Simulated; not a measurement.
`C#C[SiH](F)OC` + H₂S → `CO[SiH](F)S` + acetylene at 700 K and 1 bar (ligand exchange at the Si–C bond).

Gas-phase electronic energies from the program, PBE0-D4/def2-TZVP geometries. CCSD(T)/CBS adds triple-zeta CCSD(T) − MP2 to the extrapolated MP2 energy (def2 sets, frozen cores). This one scheme is used for every species. One conformer a species, not always the lowest.

| species | CCSD(T)/CBS energy (Eh) | H − E (kJ/mol) | S (J/(mol·K)) |
| --- | --- | --- | --- |
| `C#C[SiH](F)OC` | -581.26380 | 278.9 | 493.7 |
| H₂S | -398.97279 | 64.8 | 236.9 |
| `CO[SiH](F)S` | -903.01589 | 247.2 | 482.4 |
| `C#C` | -77.22717 | 102.1 | 244.4 |

H − E and S are ideal-gas, rigid-rotor, harmonic terms from PBE0-D4/def2-TZVP, for one conformer and one mirror image of each species. 1 Eh = 2625.50 kJ/mol, R = 8.31446 J/(mol·K).

Problem. By hand: ΔE, ΔH, ΔS and ΔG.

Solution. ΔE = (-903.01589) + (-77.22717) − (-581.26380) − (-398.97279) = -0.00647 Eh = -17.0 kJ/mol. Δ(H − E) = 247.2 + 102.1 − 278.9 − 64.8 = 5.6, so ΔH = -11.4 kJ/mol. ΔS = 482.4 + 244.4 − 493.7 − 236.9 = -3.8 J/(mol·K). ΔG = -11.4 − 700 × (-3.8)/1000 = -8.7 kJ/mol.

Problem. By hand: the equilibrium constant, and the temperature at which ΔG would vanish if ΔH and ΔS stayed fixed.

Solution. log₁₀ K = −ΔG/(RT ln 10) = 0.6. ΔG = 0 at ΔH/ΔS = 3000 K, far beyond where these terms or the molecules hold.

The number of gas molecules stays the same, so ΔS is small and ΔH decides. A doubt of 5 kJ/mol in ΔE shifts log₁₀ K by 0.4 here. Other conformers and mirror images would add mixing entropy, several J/(mol·K) or more a flexible species. These are equilibria of isolated gas molecules and say nothing of rates. Largest T1 diagnostic: 0.013 (customary marks: 0.02 for closed shells, 0.045 for open ones).

Wall-clock times of runs on species here (3 to 11 atoms): PBE0-D4/def2-TZVP relaxation (4 runs), 0.6 to 60 s each; PBE0-D4/def2-TZVP vibrational analysis (4 runs), 2.9 s to 3.2 min each. They ran on 2 to 4 threads of Arm Neoverse V1 or Intel Xeon at 2.8 GHz (where recorded). Some hosts were shared, so the times are rough. The program was a development build.
